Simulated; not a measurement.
Consider the substitution at a C–C bond: `CC(=O)N(C)C` + `[NH]=[Ta]([F])([F])[F]` → `C[N]=[Ta]([F])([F])[F]` + `CN(C)C=O`.

Gas-phase electronic energies from the program, PBE0-D4/def2-TZVP geometries. CCSD(T)/CBS is the MP2 limit (def2-TZVPP, def2-QZVPP) plus CCSD(T) − MP2 in def2-TZVPP, frozen cores. Functionals use def2-TZVPP. Elements past krypton have def2 core potentials. For Ta outer-core shells are correlated without core-valence functions, which leaves a few kJ/mol of doubt a bond. Each species was taken in one conformer, which may not be the lowest.

```csv
level,ΔE (kJ/mol),difference from CCSD(T)/CBS
LDA (SPW92),25.3,-1.6
PBE-D4,18.6,-8.3
BHLYP-D4,23.5,-3.4
CAM-B3LYP-D4,24.7,-2.2
BLYP,10.5,-16.4
r2SCANh,24.8,-2.1
MP2/def2-SVP,12.5,-14.4
MP2/def2-QZVPP,20.4,-6.5
MP2/CBS(def2),21.4,-5.5
CCSD/CBS(def2),27.3,0.4
CCSD(T)/CBS,26.9,0
```

Largest T1 diagnostic among the species: 0.019.

The D4 term adds +4.0 kJ/mol with B3LYP and +2.2 kJ/mol with PBE0; it sums over pairs of atoms, weighted by their polarisabilities, and B3LYP, whose exchange is more repulsive, gets the larger term. Leaving LDA and LC-ωPBE aside and taking each functional with its dispersion term where it has one, the values, not all of them listed here, spread over 14.1 kJ/mol, from BLYP-D4 to ωB97M-V. LDA lies +9.3 kJ/mol from PBE without D4. At CCSD(T), def2-SVP lies −10.8 kJ/mol from the extrapolated value and def2-TZVPP −2.6 kJ/mol.

B3LYP here is the variant with VWN-RPA as its local correlation; programs differ in this.

CCSD(T)/CBS has its own doubt, a few kJ/mol and more with outer-core shells, so smaller differences from it don't rank the levels.

Wall times of runs on species here (6 to 15 atoms): BLYP-D4/def2-TZVPP single point (4 runs), 1.6 to 6 s each on 2 to 4 threads, plus one NVIDIA H100 GPU for one of the runs; PBE0-D4/def2-TZVP vibrational analysis (4 runs), 55 s to 5.4 min each on 2 to 4 threads, plus one NVIDIA H100 GPU for one of the runs. They ran on various AMD EPYC and Arm Neoverse processors (where recorded). Some hosts and some GPUs were shared with other jobs. The program was a development build.
